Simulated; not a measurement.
Conformers of C2H6OSi (SMILES C=C[SiH2]O), B3LYP-D3(BJ)/def2-TZVP minima.

A (charge 0, multiplicity 1):
```xyz
10

C      1.63479     0.06456     0.61277
C      0.74133     0.30751    -0.34593
Si    -0.93714    -0.49209    -0.38172
O     -2.16328     0.61896    -0.33313
H      1.42125    -0.61839     1.42907
H      2.61636     0.52728     0.62715
H      1.01599     1.00224    -1.13727
H     -1.16038    -1.22543    -1.64485
H     -0.99504    -1.42383     0.77371
H     -2.17388     1.23919     0.40020
```

B (charge 0, multiplicity 1):
```xyz
10

C      1.616     0.476     0.235
C      0.850    -0.098    -0.691
Si    -0.973    -0.361    -0.491
O     -1.373     0.248     0.995
H      2.682     0.619     0.094
H      1.202     0.827     1.173
H      1.317    -0.432    -1.615
H     -1.724     0.330    -1.571
H     -1.309    -1.806    -0.584
H     -2.287     0.196     1.281
```

C (charge 0, multiplicity 1):
```
atom    x (Å)    y (Å)    z (Å)
----  -------  -------  -------
C      1.5515  -0.3304  -0.9565
C      0.9095   0.1137   0.1227
Si    -0.9011  -0.1658   0.3955
O     -1.6219   1.3136   0.5750
H      2.6164  -0.1820  -1.1019
H      1.0350  -0.8647  -1.7473
H      1.4808   0.6478   0.8786
H     -1.4416  -0.9048  -0.7731
H     -1.1415  -0.9778   1.6175
H     -2.4870   1.3504   0.9894
```

D (charge 0, multiplicity 1):
| atom | x (Å) | y (Å) | z (Å) |
|---|---|---|---|
| C | 1.5263 | 0.6091 | -0.0833 |
| C | 0.8022 | -0.4948 | -0.2589 |
| Si | -1.0541 | -0.5358 | -0.1407 |
| O | -1.6595 | 0.9119 | 0.3815 |
| H | 2.6091 | 0.6116 | -0.1505 |
| H | 1.0602 | 1.5653 | 0.1301 |
| H | 1.3275 | -1.4233 | -0.4772 |
| H | -1.6662 | -0.7668 | -1.4663 |
| H | -1.4452 | -1.6420 | 0.7715 |
| H | -1.5002 | 1.1649 | 1.2938 |

E (charge 0, multiplicity 1):
```xyz
10

C     -1.770    -0.387     0.229
C     -0.607    -0.461    -0.416
Si     0.987     0.150     0.319
O      1.648     1.412    -0.524
H     -1.845     0.054     1.218
H     -2.697    -0.760    -0.194
H     -0.602    -0.915    -1.406
H      0.703     0.656     1.678
H      1.965    -0.968     0.367
H      2.217     1.218    -1.271
```

The values were computed with an electronic-structure code (Gaussian orbitals). Each number belongs to the level named beside it.

**Question.** Order them by electronic energy (lowest first) at the level B97M-V/def2-TZVPP.

**Answer.** A (0.00 kcal/mol), B (0.05 kcal/mol), C (0.23 kcal/mol), D (0.29 kcal/mol), E (0.76 kcal/mol)

The program is an electronic-structure code.
